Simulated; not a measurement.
Starting geometry of a relaxation: [trisilane]+, multiplicity 2.

```xyz
11

Si     1.8365     0.7209    -0.0270
Si     0.1663    -0.8945    -0.0788
Si    -1.9476    -0.0712     0.1259
H      3.2116     0.2160    -0.1568
H      1.6518     1.7003    -1.1157
H      1.7759     1.4368     1.2041
H      0.4558    -1.8855     0.9258
H      0.2805    -1.7034    -1.3623
H     -2.2898     0.8857    -0.9620
H     -2.1296     0.6820     1.3682
H     -3.0114    -1.0872     0.0786
```
Charge +1, spin multiplicity 2.

Task: What does the optimisation end at, by PBE0/def2-TZVP, unrestricted as run?

Result: After 11 energy evaluations the energy has fallen by 121.4 kJ/mol and the intended bonds are there. The end point (C2v): first-order saddle, 75i cm⁻¹. The lowest imaginary mode moves mainly H6, H9, H5, H10, H4. The symmetry of the start probably held the run here.
Displaced along the imaginary mode, the structure relaxes by a further 0.89 kJ/mol and now the bonds are those of the previous point (now against before: another conformation, H–Si–Si–Si torsions 42/43/81/161° against 62/180°). The end point (C2): minimum.

Final geometry:
```xyz
11

Si     1.4874     0.8535    -0.0870
Si     0.2584    -1.2669    -0.1398
Si    -1.6967     0.1724     0.2002
H      2.8135     0.2480     0.2087
H      1.3239     1.3996    -1.4483
H      0.9449     1.6932     0.9993
H      0.5030    -2.1598     1.0122
H      0.3296    -1.9222    -1.4626
H     -1.5680     1.3646    -0.6611
H     -1.6998     0.4401     1.6516
H     -2.6963    -0.8222    -0.2732
```

No other multiplicity that converged ends lower. At the end point <S²> = 0.76. Bonds are judged by distance (1.2 times the sum of covalent radii, 1.32 for bridging hydrogen, 1.5 where pieces are held stiffly; atoms across a flat four-ring of two O, N, S or halogen bridges, and doubly bridged s-block atoms, are not joined).
